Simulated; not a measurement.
Species: Ru4+. Configuration: [Kr] 4d4. Calculated with a radial shooting solver on a logarithmic mesh with Libxc functionals: scalar-relativistic Kohn-Sham, XLYP, spin-unpolarised, spherical densities, point nucleus.

Unscreened Slater integrals over Kohn-Sham orbitals (hartree).

| integral | value |
|---|---|
| F0(4d,4d) | 0.65635 |
| F2(4d,4d) | 0.33354 |
| F4(4d,4d) | 0.22005 |
| F0(4d,4p) | 0.72502 |
| F2(4d,4p) | 0.36285 |
| G1(4d,4p) | 0.45644 |
| G3(4d,4p) | 0.28054 |
| F0(4d,4s) | 0.74790 |
| G2(4d,4s) | 0.33601 |
| F0(4d,3d) | 0.88066 |
| F2(4d,3d) | 0.17240 |
| F4(4d,3d) | 0.075992 |
| G0(4d,3d) | 0.055838 |
| G2(4d,3d) | 0.063728 |
| G4(4d,3d) | 0.048212 |
| F0(4p,4p) | 0.82199 |
| F2(4p,4p) | 0.43321 |
| F0(4p,4s) | 0.85645 |
| G1(4p,4s) | 0.58253 |
| F0(4p,3d) | 1.0627 |
| F2(4p,3d) | 0.25175 |
| G1(4p,3d) | 0.080771 |
| G3(4p,3d) | 0.078432 |
| F0(4s,4s) | 0.89638 |
| F0(4s,3d) | 1.1412 |
| G2(4s,3d) | 0.094331 |
| F0(3d,3d) | 2.3708 |
| F2(3d,3d) | 1.1731 |
| F4(3d,3d) | 0.74655 |

Derived for the open shells (J is the average intra-shell exchange parameter used in DFT+U). 4d: Racah B = F2/49 - 5 F4/441 = 0.004312 hartree, C = 35 F4/441 = 0.01746 hartree, C/B = 4.05, F4/F2 = 0.660, J = (F2 + F4)/14 = 0.03954 hartree.

The calculation behind this took 0.15 s on one thread (processor not recorded).
